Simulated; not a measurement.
Pa85+, configuration [He] 2s2 2p2. Method: Dirac Kohn-Sham, PBE, spin-unpolarised, spherical densities, finite nucleus; open shells fill j = l - 1/2 first; Fermi nuclear charge, rms radius 5.6995 fm; computed with a radial shooting solver on a logarithmic mesh with Libxc functionals.

Unscreened Slater integrals over Kohn-Sham orbitals (hartree). Large and small components are both included. Empty in this configuration: 2p3/2.

\begin{tabular}{lr}
integral & value \\ \hline
F0(2p1/2,2p1/2) & 20.368 \\
F0(2p1/2,2s1/2) & 17.788 \\
G1(2p1/2,2s1/2) & 8.7150 \\
F0(2p1/2,1s1/2) & 28.582 \\
G1(2p1/2,1s1/2) & 4.6119 \\
F0(2p1/2,2p3/2) & 18.199 \\
G2(2p1/2,2p3/2) & 7.5273 \\
F0(2s1/2,2s1/2) & 16.280 \\
F0(2s1/2,1s1/2) & 23.927 \\
G0(2s1/2,1s1/2) & 3.2093 \\
F0(2s1/2,2p3/2) & 16.334 \\
G1(2s1/2,2p3/2) & 9.2092 \\
F0(1s1/2,1s1/2) & 69.304 \\
F0(1s1/2,2p3/2) & 22.725 \\
G1(1s1/2,2p3/2) & 3.7603 \\
F0(2p3/2,2p3/2) & 16.703 \\
F2(2p3/2,2p3/2) & 7.9626 \\
\end{tabular}

Time and hardware: the run behind this took 0.04 s of wall time on one thread (processor not recorded).
